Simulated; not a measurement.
Geometry (Å), basis cc-pV(Q+d)Z:
```xyz
11

C     -2.37130     0.24006    -0.13575
C     -0.94002     0.37208     0.39623
C      0.11088    -0.31150    -0.48165
S      1.81930    -0.15815     0.14645
H     -2.66405    -0.81183    -0.21759
H     -3.10164     0.73814     0.51175
H     -2.46062     0.67894    -1.13488
H     -0.66953     1.42804     0.49390
H     -0.87126    -0.05027     1.40352
H      0.03183     0.11439    -1.49337
H     -0.17085    -1.37087    -0.57946
```

Output of a run of the program:

```
WARN dft: RAYON_NUM_THREADS=4 ignored (pool sized by the plan → 4); use --threads N
Functional definition: HF
integrals: 0.73 GiB planned
479 factors; integrals over basis functions are off by at most 4.0e0 eV
mean field: 1.58 GiB planned
mean field evaluation 1: about -14019.1755 eV, gradient 2.5e1 eV
mean field evaluation 2: about -14021.2720 eV, gradient 9.1e0 eV
mean field evaluation 4: about -14021.5342 eV, gradient 7.9e-1 eV
mean field evaluation 8: about -14021.5372 eV, gradient 9.6e-7 eV
mean field -14021.53719316 eV, -515.2819877093 hartree, gradient 9.6e-7 eV, S^2 0.000000; 0 other end points of the search recorded, 0 dependent functions left out
8 core orbitals not correlated
939 factors; their error is unknown
reference -14021.53719316 eV, -515.2819877093 hartree; 13, 13 occupied and 418, 418 virtual orbitals, 939 factors
second order -20.92432662 eV of doubles, -0.00000000 eV of singles
Total energy: -14042.46151978 eV, -516.0509425296 hartree
```

Q: Write an input that produces this run.

A: One answer among several that fit: 
```yaml
crystal:
  periodic: [false, false, false]
  atoms:
    - {symbol: C, position_ang: [-2.37130481, 0.24005937, -0.13574572]}
    - {symbol: C, position_ang: [-0.94002001, 0.37207793, 0.39622560]}
    - {symbol: C, position_ang: [0.11087895, -0.31149729, -0.48165021]}
    - {symbol: S, position_ang: [1.81930045, -0.15814887, 0.14644682]}
    - {symbol: H, position_ang: [-2.66405344, -0.81183204, -0.21758690]}
    - {symbol: H, position_ang: [-3.10164373, 0.73813505, 0.51175033]}
    - {symbol: H, position_ang: [-2.46062372, 0.67894364, -1.13488435]}
    - {symbol: H, position_ang: [-0.66952809, 1.42803663, 0.49390176]}
    - {symbol: H, position_ang: [-0.87125586, -0.05026678, 1.40352482]}
    - {symbol: H, position_ang: [0.03182523, 0.11439454, -1.49336930]}
    - {symbol: H, position_ang: [-0.17085234, -1.37086923, -0.57946342]}
basis:
  gaussian:
    orbitals: cc-pV_Q+d_Z.json
    fitting: {mean_field: def2-universal-jkfit, correlation: cc-pVQZ-RIFIT.json}
total_charge: -1
magnetization: {spin_polarized: false}
correlation: {method: mp2, electrons: outside_noble_gas}
``` A basis named .json is the Basis Set Exchange file of that set.

Keys are those of the program.
